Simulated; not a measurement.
The nuclear charge of the francium ion Fr+ is varied continuously with 86 electrons held in [Rn]. Method: scalar-relativistic Kohn-Sham, PBE, spin-unpolarised, spherical densities, point nucleus; computed with a radial shooting solver on a logarithmic mesh with Libxc functionals. By the Hellmann-Feynman theorem dE/dZ = E(electron-nucleus)/Z, the electronic potential at the nucleus. The scalar-relativistic energy here is not variational (the density holds large components alone), so the two differ by a part that grows with Z.

Z,E (hartree),E(electron-nucleus)/Z (hartree),HOMO,e(HOMO) (eV),<r> HOMO (bohr)
86.5,-23905.8546,-693.985,6p,-12.353,2.347
86.6,-23976.1063,-695.284,6p,-13.333,2.323
86.7,-24046.4918,-696.584,6p,-14.329,2.300
86.8,-24117.0112,-697.886,6p,-15.342,2.278
86.9,-24187.6645,-699.188,6p,-16.370,2.257
87,-24258.4521,-700.492,6p,-17.415,2.236
87.1,-24329.3739,-701.797,6p,-18.474,2.216
87.2,-24400.4302,-703.103,6p,-19.548,2.197
87.3,-24471.6210,-704.411,6p,-20.638,2.178
87.4,-24542.9466,-705.720,6p,-21.741,2.160
87.5,-24614.4071,-707.030,6p,-22.860,2.142
87.6,-24686.0026,-708.342,6p,-23.992,2.125
87.7,-24757.7333,-709.655,6p,-25.138,2.108
87.8,-24829.5993,-710.969,6p,-26.298,2.092
87.9,-24901.6009,-712.284,6p,-27.472,2.076
88,-24973.7381,-713.602,6p,-28.659,2.060

The central difference of E at Z = 87 is -708.547 hartree, to compare with the third column; the second derivative is -13.4 hartree.

Run times: 16 timed runs behind this took 0.22 to 0.23 s of wall time each (median 0.22 s), on one thread (processor not recorded).
